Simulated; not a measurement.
Reactions of CH$_{5}$FGeS, SMILES `[CH3][GeH]([F])[SH]`.

Calculated with an electronic-structure code (gas phase, PBE0-D4/def2-TZVP geometries, no zero-point term in ΔE). CBS: MP2 limit from def2 TZ/QZ plus the TZ coupled-cluster correction, frozen cores. This one scheme is used for every species. Functionals use def2-TZVPP. Open shells (•) are unrestricted, without spin–orbit coupling. def2 core potentials past Kr. For Br, Ge, Hf outer-core shells are correlated without core-valence functions, which leaves a few kJ/mol of doubt a bond. Scalar relativity is left out up to krypton. Each species was taken in one conformer, which may not be the lowest.

| reaction | ωB97M-V (kJ/mol) | PBE0-D4 (kJ/mol) | r2SCAN-D4 (kJ/mol) | ωB97X-V (kJ/mol) | CCSD(T)/CBS(def2) (kJ/mol) |
| --- | --- | --- | --- | --- | --- |
| `[CH3][GeH]([F])[SH]` + `NCB1C=N1` → `N[CH2][GeH]([F])[SH]` + `CB1C=N1` | 1 | 1 | 1 | 2 | 0 |
| `[CH3][GeH]([F])[SH]` + `BN` → `B[NH][GeH]([CH3])[F]` + H₂S | 39 | 45 | 44 | 37 | 35 |
| `[CH3][GeH]([F])[SH]` + `[CH3]`• → `[CH3][Ge]([F])[SH]`• + CH₄ | -110 | -110 | -103 | -102 | -96 |
| `[CH3][GeH]([F])[SH]` + `N[SiH2][AlH2]` → `CN[SiH2][AlH2]` + `[F][GeH2][SH]` | 89 | 86 | 89 | 86 | 93 |
| `[CH3][GeH]([F])[SH]` + `C[SiH2]O[SiH2]N` → `[CH3][Ge]([NH2])([F])[SH]` + `C[SiH2]O[SiH3]` | 53 | 52 | 52 | 50 | 49 |
| `[CH3][GeH]([F])[SH]` + `C=C(F)CF` → `[CH3][GeH2][SH]` + `C=C(F)C(F)F` | 124 | 120 | 124 | 123 | 129 |
| `[CH3][GeH]([F])[SH]` + `[NH2][Hf]([OH])([OH])[OH]` → `C[O][Hf]([NH2])([OH])[OH]` + `[F][GeH2][SH]` | 93 | 91 | 93 | 89 | 98 |
| `[CH3][GeH]([F])[SH]` + `[SiH3][AlH][S][SiH3]` → `[CH3][GeH]([SiH3])[SH]` + `[F][AlH][S][SiH3]` | -121 | -114 | -117 | -114 | -124 |
| `[CH3][GeH]([F])[SH]` + HBr → `[CH3][GeH]([F])[Br]` + H₂S | -36 | -34 | -35 | -36 | -35 |
| `[CH3][GeH]([F])[SH]` + `[SiH3][NH][AlH][Cl]` → `[CH3][GeH]([SH])[Cl]` + `[F][AlH][NH][SiH3]` | -33 | -33 | -31 | -30 | -35 |

Largest T1 diagnostic: 0.015, for `[NH2][Hf]([OH])([OH])[OH]`.

Wall times of runs on species here (2 to 14 atoms): PBE0-D4/def2-TZVPP single point (29 runs), 0.25 to 7 s each on 2 to 4 threads, plus one NVIDIA H100 GPU for one of the runs; PBE0-D4/def2-TZVP vibrational analysis (24 runs), 1.7 s to 6.1 min each on 2 to 4 threads, plus one NVIDIA H100 GPU for 2 of the runs. They ran on various AMD EPYC, Arm Neoverse and Intel Xeon processors (where recorded). Some hosts and some GPUs were shared, and the program was a development build.
